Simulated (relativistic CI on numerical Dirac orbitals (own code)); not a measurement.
## Lv2+: sensitivity of the levels to the model

Base calculation: Dirac-Coulomb-Breit CI, KLI orbitals optimised for each configuration, model QED, valence Slater integrals scaled by 0.85, P86 correlation energy added to each configuration.

CI space (outside the closed core [Rn] 5f14 6d10): 7s2.7p2, 7s2.7p.7d, 7s2.7p.8s, 7s.7p3, 7s2.7p.7f, 7s2.7d2, 7s2.7p.8p, 7s2.6f2, 7s2.7p.9s, 7s2.7p.6f, 7p4, 7s2.7p.8d, 7s2.7p.9p, 7s.7p2.7d, 7s2.7f2, 7s2.7p.9d. Levels of other configurations are missing.

Variants: (1) Slater integrals left unscaled; (2) self-excluded LDA correlation estimate; (3) Breit term removed; (4) non-relativistic limit. Shifts of the energy above 7s2.7p2 3P_0, in cm⁻¹, for the lowest level and the first level of each name with at least 55 % of one term (blank where a level changes its place among those of its configuration and J or its character, or is not in the variant):

```tsv
Level	Base	Δ(1)	Δ(2)	Δ(3)	Δ(4)
7s2.7p2 3P_0	0.0	0.0	0.0	0.0	0.0
7s2.7p2 3P_1	62264.9	-962.6	-1.4	+1010.7	-62264.9
7s2.7p2 1D_2	66108.2	-414.7	+3.9	+1021.5	
7s2.7p.8s 3P°_0	124416.6	+81.6	+1160.8	+872.5	-26316.4
7s2.7p.8s 3P°_1	124865.4	+102.1	+1156.4	+875.2	-26765.3
7s2.7p2 3P_2	134605.5	-1461.0	+13.8	+2054.2	
7s2.7p.7d 3F°_2	140863.4	-617.7	+772.0	+921.0	
7s2.7p2 1S_0	144551.7	+293.1	+81.5	+1992.0	-128283.0
7s2.7p.8p 3D_1	145848.5	-223.3	+2343.9	+804.2	
7s2.7p.8p 3P_0	149754.2	+387.3	+2271.8	+887.5	-34662.5
7s2.7p.6f 3G_3	170544.3	-352.4	+742.0	+1046.8	
7s2.7p.9s 3P°_0	178496.2	+84.9	+2658.4	+925.1	-36608.5
7s2.7p.9s 3P°_1	178865.0	+133.4	+2609.4	+914.9	-36977.3
7s2.7p.8d 3F°_2	185804.7	+6.2	+2705.4	+963.2	-46393.3
7s2.7p.9p 3D_1	187796.3	+25.8	+2650.2	+899.6	
7s2.7p.9p 3P_0	189436.7	+267.7	+2648.2	+857.4
```

Correlation outside the listed configurations is missing or only estimated: errors of thousands of cm⁻¹ between configurations and terms are usual at this charge. Rates and lifetimes follow the computed energies and can be off by large factors. The fine structure of a lone outer electron comes out too small, for d and f at times inverted, and misplaced configurations move strength between like terms.

Ionisation energy from the two ground configurations alone: base 30.03 eV; Slater integrals left unscaled 30 eV; self-excluded LDA correlation estimate 30.23 eV; Breit term removed 30.16 eV.

LS names give the leading component of a level, which can be under half, so a name can repeat, a term be missing and a line seem to break the LS rules.

Run times: 5 timed runs behind this took 2.2 to 3 s of wall time each (median 3 s), on one thread (processor not recorded).
